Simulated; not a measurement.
Results of a calculation; reference values are marked as such.
Species: La3+. Configuration: [Xe].

Level of theory: Dirac Kohn-Sham, PBE, spin-unpolarised, spherical densities, finite nucleus; Fermi nuclear charge, rms radius 4.855 fm (a radial shooting solver on a logarithmic mesh with Libxc functionals).

Energy parts (eV):
| part | energy |
|---|---|
| total | -231182.95 |
| kinetic | 247386.18 |
| electron-nucleus | -561173.59 |
| Hartree | 88135.58 |
| exchange-correlation | -5531.11 |

Orbitals (lengths in bohr, moments of r in powers of bohr; r(90%) holds 90 % of the orbital's charge):
| orbital | occ. | eigenvalue (eV) | r(90%) | small-component weight |
|---|---|---|---|---|
| 1s1/2 | 2 | -38738.98 | 0.0452 | 4.44e-02 |
| 2s1/2 | 2 | -6184.273 | 0.166 | 9.62e-03 |
| 2p1/2 | 2 | -5833.945 | 0.148 | 9.65e-03 |
| 2p3/2 | 4 | -5420.828 | 0.156 | 9.09e-03 |
| 3s1/2 | 2 | -1341.200 | 0.419 | 2.93e-03 |
| 3p1/2 | 2 | -1193.466 | 0.413 | 2.87e-03 |
| 3p3/2 | 4 | -1112.944 | 0.430 | 2.71e-03 |
| 3d3/2 | 4 | -854.1401 | 0.404 | 2.59e-03 |
| 3d5/2 | 6 | -836.9134 | 0.409 | 2.55e-03 |
| 4s1/2 | 2 | -289.4429 | 0.940 | 8.96e-04 |
| 4p1/2 | 2 | -235.0673 | 0.981 | 8.31e-04 |
| 4p3/2 | 4 | -217.9306 | 1.02 | 7.82e-04 |
| 4d3/2 | 4 | -128.7734 | 1.14 | 6.41e-04 |
| 4d5/2 | 6 | -125.7963 | 1.16 | 6.28e-04 |
| 5s1/2 | 2 | -61.6018 | 2.20 | 2.04e-04 |
| 5p1/2 | 2 | -46.5586 | 2.47 | 1.66e-04 |
| 5p3/2 | 4 | -43.9137 | 2.57 | 1.55e-04 |
| 4f5/2 | 0 | -27.4598 | 1.90 | 3.19e-04 |
| 4f7/2 | 0 | -27.1713 | 1.91 | 3.15e-04 |
| 6s1/2 | 0 | -20.3079 | 4.82 | 5.12e-05 |

The highest occupied level is 5p3/2 at -43.914 eV. For comparison, the ionisation energy in NIST's Atomic Spectra Database is 50.0 eV (semi-empirical). In exact Kohn-Sham theory the highest level is minus the ionisation energy, but local and semilocal functionals leave it too shallow, through self-interaction and a potential that decays too fast; potentials with the right tail come closer. The density falls to 0.001 e/bohr^3 at r = 3.51 bohr.

The run behind this took 0.18 s of wall time on one thread of Arm Neoverse N1. The host was shared with other jobs.
